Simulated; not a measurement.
Here is a job for the program.
Input:
```yaml
crystal:
  periodic: [false, false, false]
  atoms:
    - {symbol: F, position_ang: [-0.00000000, -0.00000000, -1.14069843]}
    - {symbol: H, position_ang: [0.00000000, 0.00000000, 0.00000000]}
    - {symbol: F, position_ang: [0.00000000, 0.00000000, 1.14069843]}
basis:
  gaussian:
    orbitals: 3-21G.json
hamiltonian:
  xc: cam_b3lyp
total_charge: -1
```
The basis file holds 3-21G in the JSON format of the Basis Set Exchange.

Task: What does this run give for the total energy, number of basis functions?

Result: 
```yaml
total_energy: -199.1070 Eh
number_of_basis_functions: 20
```

A gas-phase anion may not be bound at this level; its values then depend on the basis.
